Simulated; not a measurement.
The gradient vanishes at this geometry of C2H9NSi2.

```xyz
14

C      2.2160     0.9100     0.1862
Si     1.5444    -0.7257    -0.4305
C     -0.3590    -0.7807    -0.2907
N     -1.0122     0.2164     0.1746
Si    -2.7631     0.2695     0.3459
H      1.7988     1.7406    -0.3996
H      1.9362     1.0669     1.2371
H      3.3117     0.9401     0.1067
H      2.0818    -1.8882     0.3521
H      1.8923    -0.9728    -1.8693
H     -0.8765    -1.7126    -0.6293
H     -3.4360    -0.9953    -0.1152
H     -3.0713     0.5058     1.7883
H     -3.2630     1.4261    -0.4565
```
Charge 0, spin multiplicity 1.

Task: Minimum or saddle, according to PBE/def2-TZVP, restricted?

Result: Minimum. Harmonic wavenumbers (cm⁻¹): 59, 91, 110, 139, 178, 185 (the lowest ones). Another start of this set ends 6.08 kcal/mol lower at this level (N[SiH2]/C=C/[SiH3]; C1).
